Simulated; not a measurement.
Species: Cn. Configuration: [Rn] 5f14 6d10 7s2 (a chosen configuration; the ground configuration is not known). Calculated with a radial shooting solver on a logarithmic mesh with Libxc functionals: scalar-relativistic Kohn-Sham, LDA (Slater exchange, VWN5 correlation), spin-unpolarised, spherical densities, point nucleus.

X-ray form factor f0, the Fourier transform of the density (f0(0) = 112):

sin(theta)/lambda (1/angstrom)  f0 (electrons)
0.05                                   110.606
0.1                                    106.865
0.15                                   101.755
0.2                                     96.191
0.25                                    90.728
0.3                                     85.608
0.4                                     76.569
0.5                                     68.953
0.6                                     62.485
0.8                                     52.202
1                                       44.591
1.25                                    37.702
1.5                                     32.611
2                                       24.837

Timing: the run behind this took 0.24 s on one thread (processor not recorded).
